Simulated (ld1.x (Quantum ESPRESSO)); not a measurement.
# An odd input for ld1.x (Quantum ESPRESSO) 7.5 (manganese)

Command:

```bash
ld1.x < Mn.in > Mn.out
```

Input:

```
&input
   title='Mn', zed=25., rel=2, dft='PBE', iswitch=3, rmax=5.0,
   config='[Ar] 3d5 4s2 4p0', rel_dist='average',
   nld=5, rlderiv=1.85, eminld=-8.0, emaxld=5.0, deld=0.04
 /
 &inputp
   pseudotype=2, tm=.true., lloc=-2, rcloc=1.05,
   nlcc=.false.,
   file_pseudopw='Mn.UPF', file_wfcaegen='ae.wfc', file_wfcncgen='nc.wfc', file_beta='beta', file_chi='chi'
 /
3
3S  1  0   2.00   0.00  1.15  1.15  0.0
3P  2  1   6.00   0.00  0.95  0.95  0.0
3D  3  2   5.00   0.00  1.70  1.70  0.0
 &test
   configts(1)='3s2 3p6 3d5 4s2 4p0'
 /
```

This is an input that runs to its end, with one change: mesh end rmax=5.0. The unchanged file is no sound one. A Bessel basis up to 400 Ry misses an occupied level by 0.10 Ry, so cutoffs and ghosts were not judged.

Task: How does the run end?

Result: The program stops in the test that follows the generation: "run_pseudo: Errors in PS-KS equation". Messages: warning: convergence not achieved.

```
       (This warning will only be printed once per wavefunction)

       Warning: n=2, l=1 expected 0 nodes, found 1
       Setting wfc to zero for this iteration
       (This warning will only be printed once per wavefunction)

       Warning: n=3, l=2 expected 0 nodes, found 1
       Setting wfc to zero for this iteration
       (This warning will only be printed once per wavefunction)

       Warning: n=2, l=0 expected 1 nodes, found 2
       Setting wfc to zero for this iteration
       (This warning will only be printed once per wavefunction)

 %%%%%%%%%%%%%%%%%%%%%%%%%%%%%%%%%%%%%%%%%%%%%%%%%%%%%%%%%%%%%%%%%%%%%%%%%%%%%%
     Error in routine run_pseudo (1):
     Errors in PS-KS equation
 %%%%%%%%%%%%%%%%%%%%%%%%%%%%%%%%%%%%%%%%%%%%%%%%%%%%%%%%%%%%%%%%%%%%%%%%%%%%%%

     stopping ...
```

Run times: of two timed runs behind this (1 unconverged or failed), the shorter lasted 3.1 s of wall time and the longer 4.2 s, on one thread (processor not recorded).
